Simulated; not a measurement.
Total energies of Cu(acnac)(C2H2) (C₇H₁₀CuNO) from the program at PBE0-D4/def2-TZVP, gas phase (1 Eh = 27.2114 eV = 2625.5 kJ/mol). The reference geometry is relaxed at PBE-D4/def2-SVP.

```xyz
20

Cu    0.451    1.689   -0.591
O     1.544    0.411    0.379
C     1.105   -0.746    0.724
C     2.099   -1.628    1.462
C    -0.185   -1.259    0.476
C    -1.244   -0.593   -0.197
C    -2.567   -1.325   -0.304
N    -1.143    0.631   -0.704
H     1.674   -2.008    2.413
H     2.368   -2.512    0.847
H     3.017   -1.050    1.675
H    -0.395   -2.274    0.843
H    -2.416   -2.389   -0.572
H    -3.230   -0.863   -1.062
H    -3.096   -1.307    0.672
H    -2.009    0.945   -1.152
C     1.525    3.292   -0.917
C     0.370    3.463   -1.409
H     2.557    3.524   -0.648
H    -0.425    3.999   -1.932
```

```
                 state                    geometry  energy (Eh)
      charge 0 singlet                   reference  -2042.69930
      charge 1 doublet                   reference  -2042.42730
      charge 1 doublet  relaxed at PBE-D4/def2-SVP  -2042.43480
free Cu atom (doublet)                           –  -1640.24417
 free O atom (triplet)                           –    -75.01860
 free C atom (triplet)                           –    -37.80537
 free N atom (quartet)                           –    -54.54382
 free H atom (doublet)                           –     -0.50104
```

Q: Work out the vertical ionisation energy to the doublet.

A: E(charge 1 doublet) − E(charge 0 singlet) = -2042.42730 − (-2042.69930) = 0.27200 Eh = 7.40 eV. For comparison, −ε of the highest occupied level is 5.76 eV at this level, 1.64 eV less.

Q: How much does the charge 1 doublet relax, and what is the adiabatic ionisation energy?

A: Relaxation: -2042.42730 − (-2042.43480) = 0.00750 Eh = 0.20 eV. Adiabatic ionisation energy: 0.26450 Eh = 7.20 eV, without zero-point energy. 

Q: What is the binding energy per atom against free atoms?

A: Atoms: 1 × (-1640.24417) + 1 × (-75.01860) + 7 × (-37.80537) + 1 × (-54.54382) + 10 × (-0.50104) = -2039.45458 Eh. Binding: -2039.45458 − (-2042.69930) = 3.24472 Eh = 88.29 eV, or 4.41 eV for each of 20 atoms (no zero-point energy, no counterpoise term).

The restricted singlet is unstable towards broken spin symmetry in Hartree–Fock (as tested in another run); at PBE0-D4/def2-TZVP this wasn't settled.

Timing: 3 timed runs behind this (PBE0-D4/def2-TZVP single point; inputs of 20 atoms) took 25 to 64 s of wall time each, on 4 threads of Arm Neoverse V1. Launch command: `dft run in.yaml --threads 4 --pin off --events-out ev --progress --plain --max-ram 6963MiB`. The hosts were shared, and the program was a development build.
